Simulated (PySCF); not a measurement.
The calculation used delta-SCF UKS SCAN, pcX-2 on the ionised atom, pcseg-1 elsewhere, spin-free X2C in PySCF 2.14.0. Geometries: GFN2-xTB; isolated species, one conformer each. Values against the vacuum level.

Question: Rank by computed C 1s binding energy, lowest first.
A. C6 in `[C-:1]#[N+:2][C:3]#[C:4][C:5]#[CH:6]`
B. C3 in `[CH3:1][O:2][c:3]1[cH:4][n:5][n:6][nH:7]1`
C. Carbon in `F[SiH]1C[SiH2]C1`
D. C3 in `[N:1]#[C:2][CH2:3][PH2:4]`

Answer: C (289.61 eV), A (290.83 eV), D (292.43 eV), B (293.44 eV).

The highest is bonded to O, N (aromatic in the SMILES) and C (aromatic in the SMILES), the lowest to 2 H and 2 Si; the range is 3.83 eV.

Question: Order these sites by rising N 1s binding energy.
A. Nitrogen in `N#CCP`
B. Nitrogen in `[C-]#[N+]C#CC#C`
C. N5 in `[CH3:1][O:2][c:3]1[cH:4][n:5][n:6][nH:7]1`

Answer: A (404.93 eV), C (405.44 eV), B (407.60 eV).

From the lowest up, the atoms are bonded to: C (triple bond) (404.93); N (aromatic in the SMILES) and C (aromatic in the SMILES) (405.44); C (triple bond) and C (407.60).

1 of these hole states is spin-contaminated (⟨S²⟩ 0.89, against 0.75; counted from 0.85) and less certain.

Timing: 4 timed runs behind this (inputs of 7 to 12 atoms) took 23 to 75 s of wall time each, on one thread of Arm Neoverse V1 or Arm Neoverse V2 (where recorded). Some hosts were shared with other jobs, which can slow a run.
